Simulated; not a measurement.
Basis-set extrapolation for C₄H₁₀O₃ (`COC(OC)OC`) (PBE0-D4/def2-TZVP geometry, frozen core). Multiplicity 1, RHF reference.

|  | def2-TZVPP | def2-QZVPP |
| --- | --- | --- |
| HF | -382.010455 | -382.028316 |
| MP2 correlation | -1.400468 | -1.501668 |
| CCSD(T) correlation | -1.504099 | not run |

Energies in hartree. Use E(X) = E(∞) + A·exp(−7.88·√X) for Hartree–Fock and E(X) = E(∞) + B·X^(−2.97) for correlation, with X = 3 and 4, and add CCSD(T) minus MP2 of the smaller set to the MP2 limit.

What is the CCSD(T) energy at the basis-set limit?

HF limit: -382.028316 + (-0.017861) × 0.13774 = -382.03078. MP2 limit: -1.501668 + (-0.101200) × 0.74074 = -1.57663. Higher-order term: -1.504099 − (-1.400468) = -0.10363. Total: -383.71104 hartree, 515.9 kJ/mol below CCSD(T)/def2-TZVPP.

Wall time of a run on this molecule: PBE0-D4/def2-TZVP relaxation, 29 s. It ran on one NVIDIA H100 GPU, with 2 threads of AMD EPYC 7R13. Shared host and GPU; development build.
